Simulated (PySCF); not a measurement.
Here is a job for PySCF.
```python
from pyscf import gto, scf, dft, solvent

mol = gto.Mole()
mol.atom = '''
    B     0.67832147   -0.80462178   -0.20369524
    F     1.28666939   -0.05402206   -1.16622642
    F     1.27788935   -0.61317868    1.00623115
    C     0.17132408   -2.27036028   -0.58284012
    H    -0.41945789   -2.26602689   -1.49421651
    H    -0.42749303   -2.70461048    0.21247013
    H     1.02253672   -2.92630515   -0.74737774
    C    -1.68575917    2.47385976    0.62749841
    C    -1.14845911    1.19752007    0.30285694
    N    -0.74536685    0.15961249    0.03867640
    H    -2.77443030    2.44116789    0.59369279
    H    -1.31958100    3.20704740   -0.09120220
    H    -1.35927760    2.75323811    1.62924094
'''
mol.basis = '6-31g'
mol.verbose = 3
mol.build()

mf = dft.RKS(mol)
mf.xc = 'b3lyp'
mf = mf.PCM()
mf.with_solvent.method = 'IEF-PCM'
mf.with_solvent.eps = 1.8819
mf.kernel()
```

Problem. What does this run give for the HOMO-LUMO gap, dipole moment, Mulliken (on the basis functions themselves) charges in atom order, HOMO energy, total energy?

Solution. 
```
Item                                                                                                                                                                                       Value
------------------------------------------------------------------  ----------------------------------------------------------------------------------------------------------------------------
HOMO-LUMO gap                                                                                                                                                                            7.22 eV
dipole moment                                                                                                                                                                             7.82 D
Mulliken (on the basis functions themselves) charges in atom order  B1 0.77, F2 -0.36, F3 -0.36, C4 -0.63, H5 0.12, H6 0.12, H7 0.13, C8 -0.46, C9 0.26, N10 -0.31, H11 0.23, H12 0.24, H13 0.24
HOMO energy                                                                                                                                                                             -7.96 eV
total energy                                                                                                                                                                        -397.2441 Eh
```

Problem. Roughly what does it cost on one core?

Solution. around 60 core-seconds (rough).
